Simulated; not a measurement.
A set of 12 reactions (substitution), with CCSD(T)/CBS values in kJ/mol:

```csv
reaction,ΔE
`NC(F)O[SiH2]F` + `OCF` → `NC(F)OCF` + `O[SiH2]F`,-10.5
`C=C([SiH3])CC` + HCl → `C=C([SiH3])CCl` + CH₄,13.1
`N#[C][Ge]([F])([F])[Cl]` + `C=N` → `C=NC#N` + `[F][GeH]([F])[Cl]`,37.5
`C[Se][SnH2][Cl]` + `OC([SiH3])S` → `CSC(O)[SiH3]` + `[Cl][SnH2][SeH]`,-5.8
`C=C(C)C(C)=O` + `CCCS` → `CCCSC` + `C=C(C)C=O`,25.8
`N=C[CH2][SnH3]` + H₂S → `N=CCS` + `[SnH4]`,46.9
`FC(F)[SiH]1N=C1Cl` + CH₃OH → `COC(F)F` + `ClC1=N[SiH2]1`,-29.9
`CC[Se]C` + `[OH][In]([F])[F]` → `CC[O][In]([F])[F]` + `C[SeH]`,46.4
`CC(=O)CCC=C(C)C` + CH₃OH → `COC(C)=O` + `CCC=C(C)C`,-53.0
`C[SiH](N)[SeH]` + `OC[SiH2]F` → `COC[SiH2]F` + `N[SiH2][SeH]`,93.1
`C[SiH2]C[SiH2]F` + `N[SiH2][GaH2]` → `CN[SiH2][GaH2]` + `F[SiH2]C[SiH3]`,83.6
`C[BH][GeH2][Cl]` + `C[Si]S` → `C[Si]SC` + `[BH2][GeH2][Cl]`,66.6
```

Calculated with an electronic-structure code (gas phase, PBE0-D4/def2-TZVP geometries, no zero-point term in ΔE). CCSD(T)/CBS adds triple-zeta CCSD(T) − MP2 to the extrapolated MP2 energy (def2 sets, frozen cores). This one scheme is used for every species. Functionals use def2-TZVPP. B3LYP here is the variant with VWN-RPA as its local correlation; programs differ in this. def2 core potentials past Kr. For Ga, Ge, In, Se, Sn outer-core shells are correlated without core-valence functions, which leaves a few kJ/mol of doubt a bond. Scalar relativity is left out up to krypton. One conformer a species, not always the lowest.

**Question.** Give the mean, mean absolute and largest difference (level minus CCSD(T)/CBS, kJ/mol) for: r2SCAN-D4, PBE0-D4, B3LYP-D4, ωB97M-V, B2PLYP, PBE, r2SCAN, PBE0, MP2/def2-TZVPP, CCSD(T)/def2-TZVPP, MP2/def2-QZVPP, SCS-MP2/def2-QZVPP, MP2/CBS(def2), CCSD/CBS(def2). (Best estimate.)

**Answer.** The program gave:
```json
{"level": "r2SCAN-D4", "mean": "-4.6", "mean absolute": "6.0", "largest": "-22.4"}
{"level": "PBE0-D4", "mean": "-3.5", "mean absolute": "4.5", "largest": "-21.5"}
{"level": "B3LYP-D4", "mean": "-4.5", "mean absolute": "5.8", "largest": "-18.9"}
{"level": "ωB97M-V", "mean": "-2.0", "mean absolute": "3.2", "largest": "-9.0"}
{"level": "B2PLYP", "mean": "-4.1", "mean absolute": "4.3", "largest": "-10.9"}
{"level": "PBE", "mean": "-6.0", "mean absolute": "7.5", "largest": "-29.7"}
{"level": "r2SCAN", "mean": "-5.1", "mean absolute": "6.3", "largest": "-22.9"}
{"level": "PBE0", "mean": "-4.7", "mean absolute": "5.5", "largest": "-23.2"}
{"level": "MP2/def2-TZVPP", "mean": "1.1", "mean absolute": "2.7", "largest": "9.3"}
{"level": "CCSD(T)/def2-TZVPP", "mean": "-0.8", "mean absolute": "2.8", "largest": "-6.5"}
{"level": "MP2/def2-QZVPP", "mean": "1.6", "mean absolute": "2.5", "largest": "9.8"}
{"level": "SCS-MP2/def2-QZVPP", "mean": "-0.6", "mean absolute": "2.3", "largest": "4.9"}
{"level": "MP2/CBS(def2)", "mean": "1.9", "mean absolute": "2.9", "largest": "10.4"}
{"level": "CCSD/CBS(def2)", "mean": "0.2", "mean absolute": "0.7", "largest": "1.5"}
```

The largest T1 diagnostic in the set is 0.018, for `[OH][In]([F])[F]` (customary mark 0.02).

CCSD(T)/CBS is a level of theory with its own doubt, and the functionals carry their triple-zeta basis error, so these figures describe this set and don't rank the functionals.

Wall-clock times of runs on species here (2 to 23 atoms): PBE0-D4/def2-TZVPP single point (47 runs), 0.2 to 6 s each on 2 to 4 threads, plus one NVIDIA H100 GPU for 2 of the runs; r2SCAN-D4/def2-TZVPP single point (47 runs), 0.45 to 7 s each on 2 to 4 threads, plus one NVIDIA H100 GPU for 2 of the runs; CCSD(T)/def2-QZVPP single point (7 runs), 0.95 to 87 s each on 2 threads, plus one NVIDIA H100 GPU for 2 of the runs; wB97M-V/def2-TZVPP single point (47 runs), 0.7 to 18 s each on 2 to 4 threads, plus one NVIDIA H100 GPU for 2 of the runs; PBE0-D4/def2-TZVP relaxation (47 runs), 0.6 to 92 s each on 2 to 4 threads, plus one NVIDIA H100 GPU for 5 of the runs; PBE0-D4/def2-TZVP vibrational analysis (33 runs), 1.5 s to 4.7 min each on 2 to 4 threads, plus one NVIDIA H100 GPU for 2 of the runs. They ran on various AMD EPYC, Arm Neoverse and Intel Xeon processors (where recorded). Some hosts and some GPUs were shared with other jobs. The program was a development build.
